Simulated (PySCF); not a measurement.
Work out the structure from these simulated measurements.

Formula: C3H5F3OSi.

| Quantity | Value |
| --- | --- |
| 13C NMR | chemical shifts (computed TMS as zero) by class: 160.3 (1 C), 131.5 (1 C), 105.1 (1 C) ppm [GIAO B3LYP/pcSseg-2] |
| 1H NMR | chemical shifts (computed TMS as zero) by class: 5.20 (1 H), 5.01 (3 H), 4.95 (1 H) ppm [GIAO B3LYP/pcSseg-2] |
| Triplet | lowest triplet excitation (Tamm–Dancoff): 4.06 eV [TDA CAM-B3LYP/def2-SVPD] |
| NMR, other nuclei | isotropic shieldings of nuclei other than C and H, by class: 237 (1 O), 255 (3 F), 362 (1 Si) ppm [GIAO B3LYP/pcSseg-2] |
| Dipole | 1.46 D [CAM-B3LYP/def2-SVPD] |
| Rotational structure | rotational constants A, B, C: 2.646, 1.340, 1.079 GHz [PBE0-D3(BJ)/def2-SVP] |
| Polarisability | 70.0 au [CAM-B3LYP/def2-SVPD] |
| UV, first state | lowest singlet excitation: 6.76 eV (183 nm, f = 0.394) [TDDFT CAM-B3LYP/def2-SVPD] |

Electronic properties: PySCF, gas phase, density fitting. Levels stand in brackets. Geometry: PBE0-D3(BJ)/def2-SVP, one conformer, isolated molecule. NMR classes are plain means over equivalent atoms (diastereotopic ones count apart unless rotation or inversion swaps them), as if these changed places fast.

**Question.** What is the compound? Reason from the data.

**Answer.** Numbering: `[CH2:1]=[C:2]([O:3][SiH3:4])[C:5]([F:6])([F:7])[F:8]`. Its formula, C3H5F3OSi, gives 1 degree of unsaturation: 0 rings and 1 π bond in the structure found. 3 carbons fall into 3 classes; from least to most shielded: vinylic carbon bearing oxygen [C2] (160.3 ppm), CF3 carbon [C5] (131.5 ppm), terminal =CH2 carbon [C1] (105.1 ppm). Hydrogen classes from least to most shielded: 1 H on a terminal =CH2 carbon, C1 (5.20 ppm), 3 H on an oxygen-bound silicon, Si4 (5.01 ppm), 1 H on a terminal =CH2 carbon, C1 (4.95 ppm). The other shieldings belong to: 237 ppm, silyl ether oxygen [O3]; 255 ppm, fluorine of a CF3 group [F6/F7/F8]; 362 ppm, oxygen-bound silicon [Si4]. The optimised geometry has point group C1 and is an asymmetric top. Structure: `C=C(O[SiH3])C(F)(F)F`. The assignments are read from this structure; whether some other isomer fits the data as well wasn't checked.

The values belong to the conformer `[CH2:1]=[C:2]([O:3][SiH3:4])[C:5]([F:6])([F:7])[F:8]`: C1–C2–O3–Si4 139°, C1–C2–C5–F6 -4°.

Wall-clock times with 13 atoms in the input: B3LYP/pcSseg-2 NMR shielding, 73 s; TDDFT CAM-B3LYP/def2-SVPD, 90 s; PBE0-D3(BJ)/def2-SVP geometry optimisation, 3.2 min. They ran on one thread of Arm Neoverse V1. Each time covers all that its run computed. The hosts were shared with other jobs.
